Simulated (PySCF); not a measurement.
Computed shifts of a molecule C₄H₆BFO, B3LYP/pcSseg-1 (PySCF), GIAO, gas phase, atoms alike by connectivity averaged where their shifts nearly agree, in ppm (number of nuclei): ¹³C: 251.0 (1), 55.5 (1), 26.9 (1), 23.6 (1). ¹⁹F: -49.4 (1). ¹H: 2.70 (1), 2.52 (1), 2.35 (1), 2.07 (1), 1.87 (1), 1.29 (1). References: ¹⁷O against H2O (σ = 333.8 ppm); ¹³C against TMS (σ = 181.3 ppm); ¹¹B against BF3 (σ = 86.3 ppm); ¹⁹F against CFCl3 (σ = 161.7 ppm); ¹H against TMS (σ = 31.68 ppm), references at their B3LYP-D3(BJ)/def2-TZVP geometries, non-relativistic. Geometry: B3LYP-D3(BJ)/def2-SVP. The values are those of a single conformer.

Question: Pick the molecule that these values belong to.
(A) O[C@H]1CC=CB1F
(B) C=CB1OC[C@H]1F
(C) C#C[C@H](F)B(C)O
(D) O=C1CCCB1F

Answer: D, O=C1CCCB1F
